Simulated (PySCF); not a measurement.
Isomers of C3H8BFO, mass 90.065 u with the commonest isotopes. The calculation used PBE0-D3(BJ)/def2-SVP geometry optimisation, gas phase in PySCF. One conformer each, none proved a minimum here; rigid rotors.

Question: Order these by out-of-plane moment Σ m c² = (Ia + Ib − Ic)/2, smallest first.
A. `[BH2:1][O:2][C:3]([CH3:4])([CH3:5])[F:6]` with H–B1–O2–C3 0° and 180°, B1–O2–C3–C4 -65°
B. `[BH2:1][O:2][C@H:3]([CH3:4])[CH2:5][F:6]` with H–B1–O2–C3 0° and 180°, B1–O2–C3–C4 -115°, O2–C3–C5–F6 -179°
C. `[CH3:1][CH2:2][B:3]([F:4])[O:5][CH3:6]` with C1–C2–B3–F4 -179°, C2–B3–O5–C6 180°

Answer: C (4.71 u·Å²), B (14.32 u·Å²), A (51.46 u·Å²).

Question: Order these by rotational constant A, largest first.
A. `[BH2:1][O:2][C:3]([CH3:4])([CH3:5])[F:6]` with H–B1–O2–C3 0° and 180°, B1–O2–C3–C4 -65°
B. `[CH3:1][CH2:2][B:3]([F:4])[O:5][CH3:6]` with C1–C2–B3–F4 -179°, C2–B3–O5–C6 180°
C. `[BH2:1][O:2][C@H:3]([CH3:4])[CH2:5][F:6]` with H–B1–O2–C3 0° and 180°, B1–O2–C3–C4 -115°, O2–C3–C5–F6 -179°

Answer: C (6449 MHz), B (5385 MHz), A (4736 MHz).

Question: Order these by rotational constant C, largest first.
A. `[CH3:1][CH2:2][B:3]([F:4])[O:5][CH3:6]` with C1–C2–B3–F4 -179°, C2–B3–O5–C6 180°
B. `[BH2:1][O:2][C:3]([CH3:4])([CH3:5])[F:6]` with H–B1–O2–C3 0° and 180°, B1–O2–C3–C4 -65°
C. `[BH2:1][O:2][C@H:3]([CH3:4])[CH2:5][F:6]` with H–B1–O2–C3 0° and 180°, B1–O2–C3–C4 -115°, O2–C3–C5–F6 -179°

Answer: B (2884 MHz), C (1816 MHz), A (1726 MHz).

```tsv
SMILES	point group	Ia (u·Å²)	Ib (u·Å²)	Ic (u·Å²)	κ	μa (D)	μb (D)	μc (D)
BO[C@H](C)CF	C1	78.36	228.63	278.34	-0.83	0.08	0.33	0.02
BOC(C)(C)F	Cs	106.71	171.45	175.24	-0.93	0.45	0.04	2.25
CCB(F)OC	near Cs	93.86	208.35	292.80	-0.62	0.74	0.64	0.01
```

Cost: 3 timed runs behind this (PBE0-D3(BJ)/def2-SVP geometry optimisation; inputs of 14 atoms) needed 1.8 to 2.2 min of wall time each, on one thread (processor not recorded).
